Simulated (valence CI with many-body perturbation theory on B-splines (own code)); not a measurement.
# Level structure of Rg79+

Computed by configuration interaction combined with many-body perturbation theory (CI+MBPT): four valence electrons over a frozen Dirac-Fock core [Ar] 3d10, radial functions for each j: 11 s, 11 p, 10 d, 8 f, 5 g, 2 h, with the one-electron correlation potential Σ1, the two-electron term Σ2, the three-electron term Σ3, Breit, model QED; selected CI, second order for the rest, scaled by the run's own slope (own B-spline code, finite nucleus).

No measured spectrum was set against this ion. As an estimate, large intervals hold to a few tenths of a per cent, small ones and those within an open d or f shell to about a per cent. Among the levels kept, up to 620 cm⁻¹ of a level comes from second order outside the variational space, and about a tenth of that is noise between levels of different J, which matters for small intervals. The start configuration was taken from a lighter ion of the sequence.

Levels 91 to 135 of 176, with energies above the lowest level, (4s^2 4p1/2^2) J=0. "Leading %" is the weight of the configuration and term that name the level; weights of strongly mixed levels are sums over their largest components and can fall short, so below about 35 % the name and the second component can differ from the true leading terms, or belong to a minority configuration. In the jj column 3d3/2^4 stands for four electrons in 3d with j = 3/2. Lifetimes count E1, E2, E3, M1 and M2 decay at the calculated energies, and are blank where another channel may lead or the interval is too uncertain; long ones can be off by a factor of two.

| No. | Configuration | Term | J | E (Ry) | Leading % | Leading jj | g | Lifetime |
| --- | --- | --- | --- | --- | --- | --- | --- | --- |
| 91 | 4s²4p4f | ³D | 3 | 193.91 | 42 | 4s^2 4p3/2 4f7/2 (98 %) | 1.141 | 1.07 ps |
| 92 | 4s²4p4f | ³F | 4 | 194.04 | 57 | 4s^2 4p3/2 4f7/2 (89 %) | 1.147 | 679 fs |
| 93 | 4s²4p4f | ¹D | 2 | 194.95 | 56 | 4s^2 4p3/2 4f7/2 (96 %) | 1.043 | 830 fs |
| 94 | 4p³4d | ³F° | 4 | 197.68 | 48 | 4p1/2^2 4p3/2 4d5/2 (92 %) | 1.231 | 77.4 fs |
| 95 | 4p³4d | ³D° | 2 | 198.36 | 32 | 4p1/2^2 4p3/2 4d5/2 (92 %) | 1.208 | 66.9 fs |
| 96 | 4p³4d | ³D° | 3 | 199.49 | 42 | 4p1/2^2 4p3/2 4d5/2 (89 %) | 1.206 | 68.7 fs |
| 97 | 4p³4d | ³D° | 1 | 200.05 | 28 | 4p1/2^2 4p3/2 4d5/2 (90 %) | 1.080 | 70.0 fs |
| 98 | 4s4p4d² | ⁵G° | 3 | 201.69 | 25 | 4s 4p1/2 4d3/2 4d5/2 (76 %) | 1.075 | 267 fs |
| 99 | 4s4p4d² | ⁵G° | 4 | 201.88 | 20 | 4s 4p1/2 4d3/2 4d5/2 (72 %) | 1.051 | 467 fs |
| 100 | 4s²4d² | ³F | 4 | 201.92 | 73 | 4s^2 4d5/2^2 (95 %) | 1.177 | 202 fs |
| 101 | 4s4p4d² | ⁵D° | 2 | 201.99 | 22 | 4s 4p1/2 4d3/2 4d5/2 (85 %) | 1.163 | 313 fs |
| 102 | 4s²4d² | ¹D | 2 | 202.24 | 47 | 4s^2 4d5/2^2 (97 %) | 1.188 | 211 fs |
| 103 | 4s4p4d² | ⁵P° | 1 | 202.29 | 35 | 4s 4p1/2 4d3/2 4d5/2 (96 %) | 1.753 | 339 fs |
| 104 | 4s4p4d² | ³H° | 5 | 202.74 | 22 | 4s 4p1/2 4d3/2 4d5/2 (68 %) | 1.092 | 2.59 ps |
| 105 | 4s4p4d² | ³H° | 4 | 203.21 | 24 | 4s 4p1/2 4d3/2 4d5/2 (81 %) | 0.980 | 222 fs |
| 106 | 4s4p²4f | ⁵G° | 2 | 203.27 | 25 | 4s 4p1/2 4p3/2 4f5/2 (79 %) | 0.927 | 387 fs |
| 107 | 4s4p²4f | ⁵G° | 3 | 203.32 | 34 | 4s 4p1/2 4p3/2 4f5/2 (74 %) | 1.029 | 239 fs |
| 108 | 4s²4d² | ¹S | 0 | 203.37 | 62 | 4s^2 4d5/2^2 (98 %) |  | 210 fs |
| 109 | 4s4p²4f | ⁵F° | 1 | 203.40 | 71 | 4s 4p1/2 4p3/2 4f5/2 (95 %) | 0.263 | 473 fs |
| 110 | 4s4p4d² | ³G° | 3 | 203.56 | 36 | 4s 4p1/2 4d3/2 4d5/2 (84 %) | 1.002 | 181 fs |
| 111 | 4s4p²4f | ⁵G° | 4 | 203.92 | 26 | 4s 4p1/2 4p3/2 4f5/2 (61 %) | 1.131 | 95.4 fs |
| 112 | 4s4p4d² | ⁵G° | 2 | 204.06 | 10 | 4s 4p1/2 4d3/2 4d5/2 (83 %) | 0.990 | 256 fs |
| 113 | 4s4p²4f | ³G° | 4 | 204.13 | 31 | 4s 4p1/2 4p3/2 4f5/2 (77 %) | 1.114 | 94.7 fs |
| 114 | 4s4p²4f | ³F° | 3 | 204.22 | 18 | 4s 4p1/2 4p3/2 4f5/2 (54 %) | 1.128 | 64.4 fs |
| 115 | 4s4p4d² | ³D° | 1 | 204.31 | 46 | 4s 4p1/2 4d3/2 4d5/2 (88 %) | 0.950 | 261 fs |
| 116 | 4s4p4d² | ³P° | 0 | 204.54 | 49 | 4s 4p1/2 4d3/2 4d5/2 (97 %) |  | 302 fs |
| 117 | 4s4p²4f | ³F° | 2 | 204.64 | 20 | 4s 4p1/2 4p3/2 4f5/2 (59 %) | 1.102 | 60.9 fs |
| 118 | 4s4p4d² | ³G° | 3 | 205.28 | 12 | 4s 4p1/2 4d3/2 4d5/2 (62 %) | 1.025 | 26.1 fs |
| 119 | 4s4p²4f | ⁵D° | 1 | 205.29 | 29 | 4s 4p1/2 4p3/2 4f5/2 (89 %) | 1.105 | 281 fs |
| 120 | 4s4p4d² | ⁵S° | 2 | 205.40 | 12 | 4s 4p1/2 4d3/2 4d5/2 (68 %) | 1.379 | 32.9 fs |
| 121 | 4s4p²4f | ³F° | 3 | 205.41 | 12 | 4s 4p1/2 4d3/2 4d5/2 (49 %) | 1.158 | 38.8 fs |
| 122 | 4s4p²4f | ³P° | 0 | 205.44 | 63 | 4s 4p1/2 4p3/2 4f5/2 (98 %) |  | 501 fs |
| 123 | 4s4p²4f | ³H° | 5 | 205.44 | 23 | 4s 4p1/2 4p3/2 4f5/2 (64 %) | 1.115 | 284 fs |
| 124 | 4s4p²4f | ³G° | 3 | 205.76 | 49 | 4s 4p1/2 4p3/2 4f5/2 (82 %) | 0.939 | 42.1 fs |
| 125 | 4s4p²4f | ³D° | 2 | 205.83 | 13 | 4s 4p1/2 4d3/2 4d5/2 (51 %) | 1.081 | 32.9 fs |
| 126 | 4s4p4d² | ³F° | 4 | 205.84 | 14 | 4s 4p1/2 4d3/2 4d5/2 (44 %) | 1.134 | 37.7 fs |
| 127 | 4s4p²4f | ³F° | 2 | 206.26 | 41 | 4s 4p1/2 4p3/2 4f5/2 (93 %) | 0.778 | 31.8 fs |
| 128 | 4s4p4d² | ¹P° | 1 | 206.47 | 14 | 4s 4p1/2 4d3/2 4d5/2 (74 %) | 1.099 | 23.5 fs |
| 129 | 4s4p²4f | ³H° | 4 | 206.65 | 26 | 4s 4p1/2 4p3/2 4f5/2 (60 %) | 1.015 | 57.8 fs |
| 130 | 4s4p²4f | ³F° | 2 | 206.71 | 20 | 4s 4p1/2 4p3/2 4f5/2 (57 %) | 0.943 | 32.4 fs |
| 131 | 4p²4d² | ³F | 2 | 206.81 | 41 | 4p1/2^2 4d3/2^2 (99 %) | 0.772 | 1.85 ps |
| 132 | 4s4p²4f | ³D° | 1 | 207.05 | 47 | 4s 4p1/2 4p3/2 4f5/2 (74 %) | 0.835 | 37.2 fs |
| 133 | 4s4p²4f | ⁵F° | 5 | 207.08 | 48 | 4s 4p1/2 4p3/2 4f7/2 (99 %) | 1.293 | 938 fs |
| 134 | 4s4p²4f | ³D° | 3 | 207.41 | 32 | 4s 4p1/2 4p3/2 4f7/2 (79 %) | 1.152 | 126 fs |
| 135 | 4s4p²4f | ³G° | 4 | 207.56 | 38 | 4s 4p1/2 4p3/2 4f7/2 (80 %) | 1.218 | 231 fs |

Where two levels of one J and parity lie close, their mixing, g and order are uncertain.

Run time: the run behind this took 2.2 min of wall time on one thread of AMD EPYC 7R43 (Zen 3). The host was shared with other jobs.
